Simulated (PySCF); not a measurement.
# Spinor energies of Po⁵²⁺ (polonium, charge +52)

Start: [Ar] 3d10 4s2 4p2; 4p1/2 filled at m_j = -1/2, +1/2. Calculated with PySCF 2.14 in an even-tempered Gaussian basis (16 s from 8 bohr⁻², ratio 2.8; 14 p from 10 bohr⁻², ratio 2.8; 8 d from 18 bohr⁻², ratio 2.8; 4 f from 44 bohr⁻², ratio 3): generalised Hartree-Fock with the X2C-1e Hamiltonian and a Gaussian nucleus; one run each with spin-orbit coupling (SO) switched off, then screened by Boettger's factors.

| spinor shell | electrons | ε, spin-free (eV) | ε, screened SO (eV) | weight of nominal j (screened SO) | rms radius, screened SO (bohr) |
| --- | --- | --- | --- | --- | --- |
| 1s1/2 | 2 | -96541.2 | -96487.4 | 1.000 | 0.0175 |
| 2s1/2 | 2 | -19917.8 | -19897.1 | 1.000 | 0.0705 |
| 2p1/2 | 2 | -17436.8 | -19223.9 | 1.000 | 0.0595 |
| 3s1/2 | 2 | -6922.5 | -6912.6 | 1.000 | 0.178 |
| 3p1/2 | 2 | -6198.7 | -6620.4 | 1.000 | 0.169 |
| 3p3/2 | 4 | -6198.7 | -6027.4 | 1.000 | 0.185 |
| 3d3/2 | 4 | -5500.0 | -5568.4 | 1.000 | 0.160 |
| 3d5/2 | 6 | -5500.0 | -5442.5 | 1.000 | 0.164 |
| 4s1/2 | 2 | -3300.3 | -3296.8 | 1.000 | 0.370 |
| 4p1/2 | 2 | -3055.7 | -3184.1 | 1.000 | 0.360 |

Problem. Where does 2p3/2 lie, and what is the 2p spin-orbit splitting (screened SO)?

Solution. At -16749.7 eV, 2474.2 eV above 2p1/2.

| quantity | spin-free | screened SO |
| --- | --- | --- |
| E (hartree) | -20117.80695 | -20170.45296 |
| M_J | 0 | 0 |
| ⟨J²⟩ | 2.001 | 0.000 |
| ⟨L²⟩ | 2.000 | 1.406 |
| ⟨S²⟩ | 2.000 | 1.406 |

Breit and QED terms are absent; they matter most for the inner s and p1/2 levels.

Densities and radii are taken from the X2C orbitals without a picture-change correction, which distorts them close to the nucleus.

Without spin-orbit coupling the j labels of p, d and f shells carry no meaning; the spin-free column gives the mean over the occupied spinors of each nl shell.

Run times: of two timed runs behind this, the shorter took 6.3 s of wall time and the longer 13 s, on one thread of Arm Neoverse V2. The hosts were shared, so the times are rough. Work shared with other runs, such as the integrals, isn't counted.
